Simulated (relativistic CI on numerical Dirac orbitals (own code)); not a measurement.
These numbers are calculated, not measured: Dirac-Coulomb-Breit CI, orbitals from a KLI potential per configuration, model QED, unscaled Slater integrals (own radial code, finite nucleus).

Configuration list (outside the closed core [Ne]): 3s²3p⁶3d⁷, 3s²3p⁵3d⁸, 3s²3p⁴3d⁹, 3s3p⁶3d⁸, 3p⁶3d⁹, 3s3p⁵3d⁹, 3s²3p⁶3d⁶4s, 3s²3p⁶3d⁶4p, 3s²3p⁴3d⁸4s, 3s²3p⁶3d⁶4d, 3s²3p⁵3d⁷4s, 3s²3p⁶3d⁶4f, 3s²3p⁴3d⁸4p, 3s²3p⁶3d⁵4s², 3s²3p⁴3d⁸4d, 3s²3p⁵3d⁷4p, 3s3p⁵3d⁸4s, 3s²3p⁶3d⁵4s4p, 3s²3p⁵3d⁷4d, 3s3p⁵3d⁸4p, 3s²3p⁶3d⁵4s4d, 3s²3p⁶3d⁶5s, 3s²3p⁵3d⁷4f, 3s²3p⁵3d⁶4s², 3s3p⁶3d⁷4s, 3s²3p⁶3d⁶5p, 3s3p⁵3d⁸4d, 3s²3p⁶3d⁶5d, 3p⁶3d⁸4s, 3s²3p⁶3d⁶5f, 3s3p⁶3d⁷4p, 3p⁶3d⁸4p, 3s3p⁶3d⁶4s², 3s²3p⁵3d⁷5s. Levels of other configurations are missing.

At this charge energies of transitions that change n are usually good to better than 1 %, and those within a shell (Δn = 0) to a few per cent.

Outline of the computed level scheme of Rf LXXX. Lowest level of each configuration: 3s²3p⁶3d⁷ ⁴F9/2 at 0.00 eV; 3s²3p⁵3d⁸ ⁴G°11/2 at 886.81 eV.

Some strong electric-dipole decays among the lowest 45 levels: 3s²3p⁵3d⁸ ²F°7/2 → 3s²3p⁶3d⁷ ⁴F9/2 (9.0e+12 s⁻¹); 3s²3p⁵3d⁸ ²G°9/2 → 3s²3p⁶3d⁷ ²H11/2 (7.2e+12 s⁻¹); 3s²3p⁵3d⁸ ⁴S°3/2 → 3s²3p⁶3d⁷ ⁴P5/2 (7.2e+12 s⁻¹); 3s²3p⁵3d⁸ ²G°7/2 → 3s²3p⁶3d⁷ ⁴F9/2 (7.2e+12 s⁻¹); 3s²3p⁵3d⁸ ²P°3/2 → 3s²3p⁶3d⁷ ²D5/2 (6.7e+12 s⁻¹); 3s²3p⁵3d⁸ ²P°1/2 → 3s²3p⁶3d⁷ ²P3/2 (5.7e+12 s⁻¹); 3s²3p⁵3d⁸ ²G°7/2 → 3s²3p⁶3d⁷ ²H9/2 (4.9e+12 s⁻¹); 3s²3p⁵3d⁸ ²D°5/2 → 3s²3p⁶3d⁷ ²D5/2 (4.6e+12 s⁻¹).

LS names give the leading component of a level, which can be under half, so a name can repeat, a term be missing and a line seem to break the LS rules.

Time and hardware: the calculation behind this took 8.4 s (wall time) on one thread (processor not recorded).
